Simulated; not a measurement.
Question: Coherent X-ray form factor from a spherical all-electron density. All-electron calculation, scalar-relativistic Kohn-Sham, exchange-only LDA, spin-polarised, spherical densities, point nucleus. Program: a radial shooting solver on a logarithmic mesh with Libxc functionals.

sin(theta)/lambda (1/angstrom),f0 (electrons)
0.05,87.138
0.1,84.715
0.15,81.159
0.2,76.999
0.25,72.703
0.3,68.584
0.4,61.354
0.5,55.376
0.6,50.257
0.8,41.829
1,35.369
1.25,29.171
1.5,24.269
2,17.612

The species is in the configuration that NIST lists as its ground one. Which atom or ion scatters so?

Answer: The uranium ion U4+, [Rn] 5f2. Extrapolating in s^2 from the first two rows gives f0(0) = 87.9, near the electron count 88; among species with that count, the fall with angle is slower the higher Z, and the table is that of Z = 92; from so few rows the species is fixed only to a neighbour or two.

Run time: the run behind this took 0.36 s (wall time) on one thread (processor not recorded).
